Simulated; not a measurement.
`CC(C)[SiH]` + HBr → `[SiH]Br` + `CCC` at 600 K and 1 bar (ligand exchange at the Si–C bond).

Gas-phase electronic energies from the program, PBE0-D4/def2-TZVP geometries. CCSD(T)/CBS is the MP2 limit (def2-TZVPP, def2-QZVPP) plus CCSD(T) − MP2 in def2-TZVPP, frozen cores. For Br outer-core shells are correlated without core-valence functions, which leaves a few kJ/mol of doubt a bond. Scalar relativity is left out up to krypton.

| species | CCSD(T)/CBS energy (Eh) | H − E (kJ/mol) | S (J/(mol·K)) |
| --- | --- | --- | --- |
| `CC(C)[SiH]` | -407.98328 | 318.4 | 394.6 |
| HBr | -2573.91920 | 33.5 | 219.1 |
| `[SiH]Br` | -2862.97869 | 44.0 | 294.9 |
| `CCC` | -118.98051 | 315.9 | 335.6 |

H − E and S are ideal-gas, rigid-rotor, harmonic terms from PBE0-D4/def2-TZVP, for one conformer and one mirror image of each species. 1 Eh = 2625.50 kJ/mol, R = 8.31446 J/(mol·K).

By hand: ΔE, ΔH, ΔS and ΔG.

ΔE = (-2862.97869) + (-118.98051) − (-407.98328) − (-2573.91920) = -0.05672 Eh = -148.9 kJ/mol. Δ(H − E) = 44.0 + 315.9 − 318.4 − 33.5 = 8.0, so ΔH = -140.9 kJ/mol. ΔS = 294.9 + 335.6 − 394.6 − 219.1 = 16.8 J/(mol·K). ΔG = -140.9 − 600 × (16.8)/1000 = -151.0 kJ/mol.

By hand: the equilibrium constant, and the temperature at which ΔG would vanish if ΔH and ΔS stayed fixed.

log₁₀ K = −ΔG/(RT ln 10) = 13.1. ΔH and −TΔS have one sign here, so there is no such temperature.

ΔH outweighs TΔS. A doubt of 5 kJ/mol in ΔE shifts log₁₀ K by 0.4 here. Other conformers and mirror images would add mixing entropy, several J/(mol·K) or more a flexible species. These are equilibria of isolated gas molecules and say nothing of rates. Largest T1 diagnostic: 0.012 (customary marks: 0.02 for closed shells, 0.045 for open ones).

Wall-clock times of runs on species here (2 to 12 atoms): PBE0-D4/def2-TZVPP single point (4 runs), 0.5 to 4.6 s each; PBE0-D4/def2-TZVP relaxation (4 runs), 2.5 to 36 s each; CCSD(T)/def2-QZVPP single point (2 runs), 6.5 to 24 s each; CCSD(T)/def2-TZVPP single point (4 runs), 0.89 s to 10 min each; MP2/def2-QZVPP single point (2 runs), 22 to 51 s each; PBE0-D4/def2-TZVP vibrational analysis (4 runs), 3.5 s to 3.9 min each. They ran on 2 threads of AMD EPYC 7R13 (where recorded). Some hosts were shared, so the times are rough. The program was a development build.
